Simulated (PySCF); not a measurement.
Isomers of C7H10N2O, mass 138.079 u with the commonest isotopes. Computed with PBE0/pcSseg-1 in PySCF (dipole) on a GFN2-xTB geometry, gas phase. One conformer each, none proved a minimum here; rigid rotors.

Question: Order these by radius of gyration √(Σ m r²/M), largest first.
A. `[CH2:1]=[CH:2][CH2:3][n:4]1[n:5][cH:6][cH:7][c:8]1[O:9][CH3:10]` with C1–C2–C3–N4 -125°, C2–C3–N4–N5 -84°, C7–C8–O9–C10 -2°
B. `[CH3:1][O:2][c:3]1[cH:4][cH:5][n:6][n:7]1[CH:8]1[CH2:9][CH2:10]1` with C1–O2–C3–C4 1°, N6–N7–C8–C9 -33°
C. `[CH3:1]/[N:2]=[CH:3]\[C@@H:4]1[CH:5]=[CH:6][C@@H:7]1[NH:8][CH:9]=[O:10]` with N2–C3–C4–C5 177°, C6–C7–N8–C9 148°, C7–N8–C9–O10 -3°
D. `[CH3:1][CH2:2][c:3]1[n:4][n:5][c:6]([CH:7]2[CH2:8][CH2:9]2)[o:10]1` with C1–C2–C3–N4 -7°, N5–C6–C7–C8 -40°
E. `[CH3:1][CH2:2][c:3]1[cH:4][n:5][cH:6][c:7]([CH2:8][OH:9])[n:10]1` with C1–C2–C3–C4 85°, C6–C7–C8–O9 -179°, C7–C8–O9–H -1°

Answer: D (2.435 Å), E (2.279 Å), A (2.224 Å), B (2.196 Å), C (2.172 Å).

Question: Order these by rotational constant C, largest first.
A. `[CH3:1][CH2:2][c:3]1[cH:4][n:5][cH:6][c:7]([CH2:8][OH:9])[n:10]1` with C1–C2–C3–C4 85°, C6–C7–C8–O9 -179°, C7–C8–O9–H -1°
B. `[CH3:1][O:2][c:3]1[cH:4][cH:5][n:6][n:7]1[CH:8]1[CH2:9][CH2:10]1` with C1–O2–C3–C4 1°, N6–N7–C8–C9 -33°
C. `[CH3:1]/[N:2]=[CH:3]\[C@@H:4]1[CH:5]=[CH:6][C@@H:7]1[NH:8][CH:9]=[O:10]` with N2–C3–C4–C5 177°, C6–C7–N8–C9 148°, C7–N8–C9–O10 -3°
D. `[CH3:1][C:2](=[O:3])[c:4]1[cH:5][n:6][n:7]([CH3:8])[c:9]1[CH3:10]` with C1–C2–C4–C5 1°
E. `[CH3:1][CH2:2][c:3]1[n:4][n:5][c:6]([CH:7]2[CH2:8][CH2:9]2)[o:10]1` with C1–C2–C3–N4 -7°, N5–C6–C7–C8 -40°

Answer: C (832.0 MHz), B (784.5 MHz), D (746.0 MHz), A (727.1 MHz), E (635.2 MHz).

Question: Order these by rotational constant A, largest first.
A. `[CH3:1][CH2:2][c:3]1[n:4][n:5][c:6]([CH:7]2[CH2:8][CH2:9]2)[o:10]1` with C1–C2–C3–N4 -7°, N5–C6–C7–C8 -40°
B. `[CH3:1][O:2][c:3]1[cH:4][cH:5][n:6][n:7]1[CH:8]1[CH2:9][CH2:10]1` with C1–O2–C3–C4 1°, N6–N7–C8–C9 -33°
C. `[CH3:1]/[N:2]=[CH:3]\[C@@H:4]1[CH:5]=[CH:6][C@@H:7]1[NH:8][CH:9]=[O:10]` with N2–C3–C4–C5 177°, C6–C7–N8–C9 148°, C7–N8–C9–O10 -3°
D. `[CH3:1][C:2](=[O:3])[c:4]1[cH:5][n:6][n:7]([CH3:8])[c:9]1[CH3:10]` with C1–C2–C4–C5 1°
E. `[CH3:1][CH2:2][c:3]1[cH:4][n:5][cH:6][c:7]([CH2:8][OH:9])[n:10]1` with C1–C2–C3–C4 85°, C6–C7–C8–O9 -179°, C7–C8–O9–H -1°
F. `[CH2:1]=[CH:2][CH2:3][n:4]1[n:5][cH:6][cH:7][c:8]1[O:9][CH3:10]` with C1–C2–C3–N4 -125°, C2–C3–N4–N5 -84°, C7–C8–O9–C10 -2°

Answer: A (5213 MHz), D (2608 MHz), B (2315 MHz), E (1960 MHz), F (1787 MHz), C (1545 MHz).

```csv
SMILES,point group,Ia (u·Å²),Ib (u·Å²),Ic (u·Å²),κ,μa (D),μb (D),μc (D)
C/N=C\[C@@H]1C=C[C@@H]1NC=O,C1,327.04,368.11,607.40,0.52,2.49,1.17,1.25
COc1ccnn1C1CC1,near Cs,218.27,468.81,644.17,-0.62,2.10,1.88,0.00
CCc1nnc(C2CC2)o1,near Cs,96.94,744.36,795.66,-0.98,0.41,3.18,0.04
CCc1cncc(CO)n1,C1,257.78,481.50,695.05,-0.48,1.95,0.66,0.05
C=CCn1nccc1OC,C1,282.75,429.92,653.62,-0.21,0.91,2.86,0.10
CC(=O)c1cnn(C)c1C,near Cs,193.79,493.19,677.49,-0.70,2.55,0.04,0.05
```

Time and hardware: 6 timed runs behind this (PBE0/pcSseg-1 NMR shielding; inputs of 20 atoms) took 35 s to 2 min of wall time each (median 55 s), on one thread of various Arm Neoverse and Intel Xeon processors (where recorded). Some hosts were shared with other jobs, which can slow a run.
